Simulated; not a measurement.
Results of a calculation; reference values are marked as such.
Task: Ionisation of the bohrium ion Bh2+, [Rn] 5f14 6d4 7s1, to Bh3+, [Rn] 5f14 6d4, under several functionals. Scalar-relativistic Kohn-Sham, spin-polarised, spherical densities, point nucleus; open shells are filled with parallel spins first (spin-orbit coupling, left out, can overturn this in heavy ions); a radial shooting solver on a logarithmic mesh with Libxc functionals. Known Delta-SCF values: BLYP 27.853 eV; exchange-only B88 27.576 eV; revPBE 28.006 eV. What does Wu-Cohen GGA give, and what is its highest occupied eigenvalue?

Result: 28.165 eV by Delta-SCF; the 6d eigenvalue is -22.808 eV. NIST: 26.7 eV (semi-empirical).

Time and hardware: 10 timed runs behind this took 0.29 to 0.33 s of wall time each (median 0.3 s), on one thread (processor not recorded).
